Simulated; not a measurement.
Problem. Db XCI, configuration [Ne] 3s2 3p3 (the NIST ground configuration). Calculated with a radial shooting solver on a logarithmic mesh with Libxc functionals: scalar-relativistic Kohn-Sham, LDA (Slater exchange, Perdew-Wang correlation), spin-unpolarised, spherical densities, finite nucleus; Fermi nuclear charge, rms radius 5.96 fm (estimated from 0.836 A^(1/3) + 0.57 fm). Some entries of the table are withheld. Estimate them.

| orbital | occ. | eigenvalue (eV) | <1/r> (bohr^-1) |
|---|---|---|---|
| 1s | 2 | -170831.0 | (1) |
| 2s | 2 | -40857.67 | (2) |
| 2p | 6 | (3) | 28.99 |
| 3s | 2 | (4) | (5) |
| 3p | 3 | -14305.89 | (6) |
| 3d | 0 | -13210.94 | 11.09 |
| 4s | 0 | -8550.951 | 7.553 |

Solution. 
(1) 1s <1/r> (bohr^-1): 159.6
(2) 2s <1/r> (bohr^-1): 38.03
(3) 2p eigenvalue (eV): -33985.08
(4) 3s eigenvalue (eV): -16260.87
(5) 3s <1/r> (bohr^-1): 14.67
(6) 3p <1/r> (bohr^-1): 12.17

Time and hardware: the calculation behind this needed 0.06 s (wall time) on one thread (processor not recorded).
